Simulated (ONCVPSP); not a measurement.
## PBE ONCV dataset for astatine (At), scalar-relativistic all-electron reference.

At (Z = 85), optimised norm-conserving Vanderbilt (ONCV), made with ONCVPSP 4.0.1 (PBE, scalar-relativistic). Core [Kr] 4d10 4f14, reference 5s2 5p6 5d10 6s2 6p5. Waves: 5s+6s: rc 1.25 bohr, ncon 3, nbas 7, qcut 9.4 1/bohr, 2 projectors; 5p+6p: rc 1.20 bohr, ncon 3, nbas 7, qcut 9.8 1/bohr, 2 projectors; 5d: rc 1.75 bohr, ncon 4, nbas 8, qcut 9.4 1/bohr, 1 projector. Local part: polynomial inside 1.10 bohr (lpopt 5, dvloc0 2 Ha). Core correction: none.

All-electron outer shells of the reference configuration (PBE, scalar-relativistic, ld1.x):

| shell | level (eV) | outermost node (bohr) | outermost maximum (bohr) |
| --- | --- | --- | --- |
| 4d | -488.69 | 0.18 | 0.37 |
| 4f | -194.49 | – | 0.33 |
| 5s | -186.52 | 0.43 | 0.74 |
| 5p | -116.83 | 0.46 | 0.82 |
| 5d | -39.62 | 0.49 | 0.97 |
| 6s | -19.37 | 0.93 | 1.70 |
| 6p | -6.67 | 1.07 | 2.19 |

Task: Does the generator finish with these settings?

Result: Yes, a potential is produced and its reference levels are reproduced.

Task: Estimate the cutoffs (Ha) at which the residual kinetic energy of the hardest occupied pseudo-wave falls to 1 and 0.1 mHa per electron.

Result: 38 Ha and 45 Ha.

Task: What does a ghost test show?

Result: No bound ghost flagged; GHOST(+) flagged for s at 290.4 eV.

Task: Tests: 5s2 5p6 5d10 6s2 6p4; 5s2 5p6 5d10 6s2 6p3; 5s2 5p6 5d10 6s2 6p2; 5s2 5p6 5d9 6s2 6p5. Which has the largest error in its energy relative to the reference configuration, and how large is it?

Result: 5s2 5p6 5d10 6s2 6p2, with -26 meV (all-electron minus pseudo) on +56.81 eV.

The ONCVPSP run behind this took 3.4 s of wall time on one thread (processor not recorded).
